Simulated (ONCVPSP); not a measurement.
# Varying the ONCV potential for plutonium

Base potential:

| Property | Result |
| --- | --- |
| Element | plutonium (Pu) |
| Generator | ONCVPSP 4.0.1 |
| Type | optimised norm-conserving Vanderbilt (ONCV) |
| Functional | PBE |
| Relativity | scalar-relativistic |
| Frozen core | [Xe] 4f14 5d10 |
| Valence charge | 16 |
| Reference configuration | 5f6 6s2 6p6 7s2 |
| Partial waves | 6s+7s: rc 2.00 bohr, ncon 5, nbas 8, qcut 5.1 1/bohr, 2 projectors; 6p: rc 2.80 bohr, ncon 5, nbas 10, qcut 4.6 1/bohr, 2 projectors, debl 0.9 Ha; d scattering state at 0.02 Ha: rc 2.25 bohr, ncon 4, nbas 9, qcut 3.7 1/bohr, 1 projector; 5f: rc 1.25 bohr, ncon 5, nbas 8, qcut 8.3 1/bohr, 2 projectors, debl 1.3 Ha |
| Local potential | polynomial inside 1.15 bohr (lpopt 4, dvloc0 6 Ha) |
| Core correction | Teter function fitted to the true core (icmod 2), fcfact 0.4 |

In the d channel the program set the typed energies aside and used 0.050 Ha.

Cutoffs, loose and tight: the cutoffs (Ha) at which the residual kinetic energy of the hardest occupied pseudo-wave falls to 1 and 0.1 mHa per electron. They do not see the model core or the augmentation charge, which bear on the density cutoff. Test errors are all-electron minus pseudo excitation energies from the reference, over the configurations 5f6 6s2 6p6 7s1; 5f6 6s2 6p6 7s0; 5f5 6s2 6p6 7s0; 5f6 6s2 6p6 7s1 7p1. A dash means not determined; rows that change the core or the reference have their own tests. The largest error is taken over the tests solved by every variant that gives reliable tests at all: 5f6 6s2 6p6 7s0; 5f6 6s2 6p6 7s1; 5f6 6s2 6p6 7s1 7p1.

A true bound ghost makes a file unfit for plane-wave use even where its test errors are small: the radial tests pick states by their node count and pass the ghost by.

| change | outcome | cutoff, loose | cutoff, tight | bound ghosts | GHOST(+) flags above zero | largest test error (meV) |
| --- | --- | --- | --- | --- | --- | --- |
| base | generated, projector energies reset by the program | 149 Ha | 169 Ha | none | s, p, f | -12 |
| f: rc 0.9; local potential polynomial inside 0.90 bohr (lpopt 4, dvloc0 6 Ha) | generated, projector energies reset by the program | 296 Ha | 332 Ha | s, p, d, f | f | 4 of 4 tests not solved or not reliable |
| f: rc 1; local potential polynomial inside 1.00 bohr (lpopt 4, dvloc0 6 Ha) | generated, projector energies reset by the program | 231 Ha | 263 Ha | s, f | p, f | -11 |
| f: rc 1.2 | generated, projector energies reset by the program | 162 Ha | 184 Ha | none | s, p, f | -12 |
| f: rc 1.34 | generated, projector energies reset by the program | 129 Ha | 146 Ha | none | s, p | -12 |
| f: rc 1.46 | generated, projector energies reset by the program | 107 Ha | 123 Ha | none | s, p | -12 |
| f: rc 1.56 | generated, projector energies reset by the program | 90 Ha | 106 Ha | none | s, p | -12 |
| f: rc 1.72 | generated, projector energies reset by the program | 52 Ha | 85 Ha | none | s, p | -11 |
| f: rc 1.8 | generated, projector energies reset by the program | 36 Ha | 74 Ha | none | s, p | -11 |

Task: What comes out with this change to the base: f: rc 1.12; local potential polynomial inside 1.12 bohr (lpopt 4, dvloc0 6 Ha)?

Result: outcome: generated, projector energies reset by the program; cutoff, loose: 184 Ha; cutoff, tight: 209 Ha; bound ghosts: none; GHOST(+) flags above zero: s, p, f; largest test error (meV): -12.

Reading the sweep of the f radius (base included, trends over the rows without a ghost): The loose cutoff falls from 184 Ha at 1.12 to 36 Ha at 1.8 bohr. A larger radius leaves more room for a smooth pseudo-wave, so fewer plane waves are needed; a smaller one forces it to follow the all-electron wave where it bends sharply. Bound ghosts are found at 0.9, 1 bohr.

Cost: 9 timed runs behind this needed 5 to 5.5 s of wall time each (median 5.4 s), on one thread (processor not recorded).
